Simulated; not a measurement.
Two structures of C2H7BClN, singlet, reached by relaxing down either side of one saddle point (PBE0-D4/def2-TZVP). Energies are electronic, without zero-point energy. Program: an electronic-structure code. Basis: def2-TZVPP and def2-QZVPP. Cores are frozen in the correlated methods. Extrapolation: Hartree–Fock as exp(−7.88 √X), correlation as X^−2.97. First:

```
atom    x (Å)    y (Å)    z (Å)
  B1  -1.1973   0.1247  -0.9697
  H2  -2.3139  -0.0446  -0.5892
  N3  -0.1319   0.0105  -0.0921
  C4  -0.3454  -0.3151   1.3007
  C5   1.2603   0.1914  -0.4318
  H6   1.3629   0.4348  -1.4869
 Cl7  -0.9635   0.5229  -2.6802
  H8   0.0404   0.4800   1.9485
  H9  -1.4093  -0.4397   1.4955
 H10   0.1722  -1.2438   1.5657
 H11   1.8276  -0.7222  -0.2228
 H12   1.6977   1.0012   0.1622
```

Second:

```xyz
12
angstrom
B -0.1672 1.2188 -0.8866
H -0.5694 -1.8183 -1.2871
N -0.0889 0.4803 0.2281
C -0.4903 -0.1827 1.4201
C 1.2160 0.6883 -0.4391
H -0.4641 -2.5181 -1.5263
Cl -1.2385 2.0867 -1.9300
H 0.0174 0.2431 2.2917
H -1.5677 -0.0754 1.5554
H -0.2472 -1.2493 1.3733
H 1.6703 -0.1956 -0.8900
H 1.9294 1.3224 0.0904
```

Q: Which bonds change from the first to the second?

A: C₂H₇BClN ([CH3][N]([CH3])[BH][Cl]) → C₂H₅BClN ([CH3][N]1[CH2][B]1[Cl]) + H₂; bonds formed: B1–C5, H2–H6; bonds broken: B1–H2, C5–H6.

Q: Give the saddle point's structure and its height above each. (Judge from chemistry; the value comes from the calculation.)

A: Computed: 3.368 eV above the first and 0.881 eV above the second (CCSD(T) at an estimated basis limit (MP2 extrapolated from triple and quadruple zeta, plus CCSD(T) − MP2 in triple zeta)).
B1  (-0.359, 0.318, -1.062)
H2  (-0.827, -0.917, -1.114)
N3  (-0.100, 0.614, 0.340)
C4  (-0.442, -0.209, 1.472)
C5  (1.096, 0.368, -0.385)
H6  (0.027, -0.881, -1.458)
Cl7  (-1.151, 1.283, -2.335)
H8  (0.075, 0.150, 2.365)
H9  (-1.516, -0.151, 1.653)
H10  (-0.168, -1.267, 1.331)
H11  (1.663, -0.538, -0.158)
H12  (1.701, 1.230, -0.650)
(Å)

No T1 diagnostic of these runs exceeds 0.012.

Labels in which every atom is bracketed show which atoms are joined, not bond orders.

For scale, one of the runs: CCSD(T)/def2-TZVPP, 264 basis functions, launched by `dft run in.yaml --threads 8 --pin off --events-out ev --progress --plain --max-ram 19148MiB`. Hardware: 8 CPU threads of an Intel Xeon Platinum 8488C, shared host. Wall time 54 s; peak host memory 6.6 GiB.
